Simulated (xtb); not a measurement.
C3H2F2O2, SMILES C=C1OC(F)(F)O1. All values are semi-empirical tight-binding results from xtb (GFN2-xTB unless named), good for trends rather than for accurate numbers. Coordinates come from a GFN2-xTB optimisation. This is a generated structure with no PubChem entry under its InChIKey; it may be hypothetical.

| Property | Value |
|---|---|
| point group as xtb finds it | C2v |
| orbital gap | 5.57 eV |
| dipole moment | 2.94 D |
| zero-point energy | 31.3 kcal/mol |
| G − E(el) at 298.15 K (modified RRHO) | 13.0 kcal/mol |
| static polarisability (D4 model) | 44.7 bohr³ |
| solvation energy, GFN2-xTB/ALPB(water) | -1.4 kcal/mol |
| solvation energy, GFN2-xTB/ALPB(acetone) | -5.3 kcal/mol |

Computed IR lines (harmonic; lines under 4 % of the strongest left out, lines within 3 cm⁻¹ merged):
ν (cm⁻¹): 622 (w), 835 (w), 896 (w), 1042 (m), 1085 (s), 1205 (vs), 1217 (s), 1827 (m) (against the strongest line: vs over 80 %, s over 45 %, m over 15 %, w over 4 %, vw less)
